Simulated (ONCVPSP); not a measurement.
Configuration tests for Ac (Z = 89) (ONCV)

ONCVPSP 4.0.1 input, shortened (lines: element, Z, core and valence counts, functional; n l f; lmax; l rc ep ncon nbas qcut; lloc lpopt rc5 dvloc0; l nproj debl; icmod fcfact rcfact), PBE, scalar-relativistic:

```
  Ac 89.00   13    5        4      upf
    1    0    2.00
    2    0    2.00
    2    1    6.00
    3    0    2.00
    3    1    6.00
    3    2   10.00
    4    0    2.00
    4    1    6.00
    4    2   10.00
    4    3   14.00
    5    0    2.00
    5    1    6.00
    5    2   10.00
    6    0    2.00
    6    1    6.00
    6    2    1.00
    7    0    1.50
    7    1    0.50
    3
    0    3.00    0.00    4    7    4.40
    1    2.80    0.00    4    9    5.60
    2    4.00    0.00    3    8    4.00
    3    3.60    0.05    3    8    3.50
    4    4    2.20   -1.00
    0    2    2.20
    1    2    3.50
    2    3    2.40
    3    2    0.40
    3    2.50    1.75
```

In the f channel the program set the typed energies aside and used -0.021, 0.379 Ha.

Energies are relative to the spin-unpolarised reference configuration 6s2 6p6 6d1 7s1.5 7p0.5; without spin polarisation the order of configurations can differ from experiment.

```tsv
valence configuration	charge	ΔE all-electron (eV)	error AE − PS (meV)
6s2 6p6 6d1 7s2 7p0	0	-1.400	-1.0
6s2 6p6 6d1 7s1 7p0	+1	4.860	-4.2
6s2 6p6 6d1 7s1 7p1	0	1.440	-1.6
```

Problem. What are ΔE and the potential's error for 6s2 6p6 6d1 7s0 7p0?

Solution. ΔE = 16.109 eV all-electron; the error (AE − PS) is -44 meV.

Levels in the configuration 6s2 6p6 6d1 7s2 7p0:

| level | all-electron (eV) | pseudo (eV) |
| --- | --- | --- |
| 6s | -40.588 | -40.580 |
| 6p | -20.121 | -20.127 |
| 6d | -2.252 | -2.253 |
| 7s | -3.945 | -3.942 |

Run time: the ONCVPSP run behind this took 6.5 s on one thread (processor not recorded).
